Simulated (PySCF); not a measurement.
Isomers of C7H11ClO, mass 146.050 u with the commonest isotopes. The calculation used PBE0/pcSseg-1 in PySCF (dipole) on a GFN2-xTB geometry, gas phase. One conformer each, none proved a minimum here; rigid rotors.

Problem. Order these by rotational constant A, largest first.
A. `[CH3:1][CH2:2][C:3]1=[CH:4][CH2:5][C@H:6]([Cl:7])[CH2:8][O:9]1` with C1–C2–C3–C4 109°, C3–C4–C5–C6 -15°, C4–C5–C6–Cl7 166°, C5–C6–C8–O9 -64°, C6–C8–O9–C3 47°
B. `[CH3:1][C@@H:2]1[CH2:3][C@@:4]12[CH2:5][O:6][CH2:7][C@@H:8]2[Cl:9]` with C1–C2–C3–C4 -111°, C2–C3–C4–C5 -111°, C3–C4–C5–O6 -163°, C4–C5–O6–C7 36°
C. `[CH2:1]=[C:2]([C:3](=[O:4])[Cl:5])[C:6]([CH3:7])([CH3:8])[CH3:9]` with C1–C2–C3–O4 -144°
D. `[CH3:1][C:2]([CH3:3])([CH3:4])/[CH:5]=[CH:6]/[C:7](=[O:8])[Cl:9]` with C5–C6–C7–O8 0°
E. `[CH2:1]=[CH:2][C@H:3]([C:4](=[O:5])[Cl:6])[CH:7]([CH3:8])[CH3:9]` with C1–C2–C3–C4 -110°, C2–C3–C4–O5 -84°, C2–C3–C7–C8 -59°
F. `[OH:1][CH2:2][C@H:3]1[CH2:4][CH2:5][CH2:6]/[C:7]1=[CH:8]/[Cl:9]` with H–O1–C2–C3 -64°, O1–C2–C3–C4 -61°, C2–C3–C4–C5 142°, C3–C4–C5–C6 -37°, C4–C5–C6–C7 38°, C5–C6–C7–C8 151°

Solution. A (3950 MHz), D (2866 MHz), C (2331 MHz), F (1917 MHz), E (1693 MHz), B (1565 MHz).

Problem. Order these by out-of-plane moment Σ m c² = (Ia + Ib − Ic)/2, smallest first.
A. `[CH3:1][C@@H:2]1[CH2:3][C@@:4]12[CH2:5][O:6][CH2:7][C@@H:8]2[Cl:9]` with C1–C2–C3–C4 -111°, C2–C3–C4–C5 -111°, C3–C4–C5–O6 -163°, C4–C5–O6–C7 36°
B. `[CH2:1]=[C:2]([C:3](=[O:4])[Cl:5])[C:6]([CH3:7])([CH3:8])[CH3:9]` with C1–C2–C3–O4 -144°
C. `[CH3:1][C:2]([CH3:3])([CH3:4])/[CH:5]=[CH:6]/[C:7](=[O:8])[Cl:9]` with C5–C6–C7–O8 0°
D. `[CH3:1][CH2:2][C:3]1=[CH:4][CH2:5][C@H:6]([Cl:7])[CH2:8][O:9]1` with C1–C2–C3–C4 109°, C3–C4–C5–C6 -15°, C4–C5–C6–Cl7 166°, C5–C6–C8–O9 -64°, C6–C8–O9–C3 47°
E. `[CH2:1]=[CH:2][C@H:3]([C:4](=[O:5])[Cl:6])[CH:7]([CH3:8])[CH3:9]` with C1–C2–C3–C4 -110°, C2–C3–C4–O5 -84°, C2–C3–C7–C8 -59°
F. `[OH:1][CH2:2][C@H:3]1[CH2:4][CH2:5][CH2:6]/[C:7]1=[CH:8]/[Cl:9]` with H–O1–C2–C3 -64°, O1–C2–C3–C4 -61°, C2–C3–C4–C5 142°, C3–C4–C5–C6 -37°, C4–C5–C6–C7 38°, C5–C6–C7–C8 151°

Solution. D (25.84 u·Å²), C (55.11 u·Å²), F (61.03 u·Å²), E (66.81 u·Å²), A (67.31 u·Å²), B (69.26 u·Å²).

Problem. Order these by dipole moment, smallest first.
A. `[CH3:1][C:2]([CH3:3])([CH3:4])/[CH:5]=[CH:6]/[C:7](=[O:8])[Cl:9]` with C5–C6–C7–O8 0°
B. `[CH2:1]=[CH:2][C@H:3]([C:4](=[O:5])[Cl:6])[CH:7]([CH3:8])[CH3:9]` with C1–C2–C3–C4 -110°, C2–C3–C4–O5 -84°, C2–C3–C7–C8 -59°
C. `[CH3:1][C@@H:2]1[CH2:3][C@@:4]12[CH2:5][O:6][CH2:7][C@@H:8]2[Cl:9]` with C1–C2–C3–C4 -111°, C2–C3–C4–C5 -111°, C3–C4–C5–O6 -163°, C4–C5–O6–C7 36°
D. `[CH3:1][CH2:2][C:3]1=[CH:4][CH2:5][C@H:6]([Cl:7])[CH2:8][O:9]1` with C1–C2–C3–C4 109°, C3–C4–C5–C6 -15°, C4–C5–C6–Cl7 166°, C5–C6–C8–O9 -64°, C6–C8–O9–C3 47°
E. `[CH2:1]=[C:2]([C:3](=[O:4])[Cl:5])[C:6]([CH3:7])([CH3:8])[CH3:9]` with C1–C2–C3–O4 -144°
F. `[OH:1][CH2:2][C@H:3]1[CH2:4][CH2:5][CH2:6]/[C:7]1=[CH:8]/[Cl:9]` with H–O1–C2–C3 -64°, O1–C2–C3–C4 -61°, C2–C3–C4–C5 142°, C3–C4–C5–C6 -37°, C4–C5–C6–C7 38°, C5–C6–C7–C8 151°

Solution. C (1.49 D), D (1.62 D), F (1.90 D), B (3.09 D), E (3.28 D), A (4.50 D).

```
                      SMILES  point group  Ia (u·Å²)  Ib (u·Å²)  Ic (u·Å²)      κ  μa (D)  μb (D)  μc (D)
        CC(C)(C)/C=C/C(=O)Cl           Cs     176.33     857.71     923.81  -0.96    4.30    1.33    0.00
         OC[C@H]1CCC/C1=C/Cl           C1     263.67     486.94     628.55  -0.58    0.85    1.70    0.07
C[C@@H]1C[C@@]12COC[C@@H]2Cl           C1     322.93     358.27     546.57   0.52    1.34    0.65    0.09
        C=C(C(=O)Cl)C(C)(C)C           C1     216.78     540.08     618.34  -0.84    2.49    2.13    0.01
      C=C[C@H](C(=O)Cl)C(C)C           C1     298.48     480.80     645.67  -0.41    2.51    1.43    1.11
         CCC1=CC[C@H](Cl)CO1           C1     127.94     743.22     819.49  -0.96    1.46    0.71    0.02
```

Timing: 6 timed runs behind this (PBE0/pcSseg-1 NMR shielding; inputs of 20 atoms) took 36 s to 3.8 min of wall time each (median 85 s), on one thread of various Arm Neoverse and Intel Xeon processors (where recorded). Some hosts were shared with other jobs.
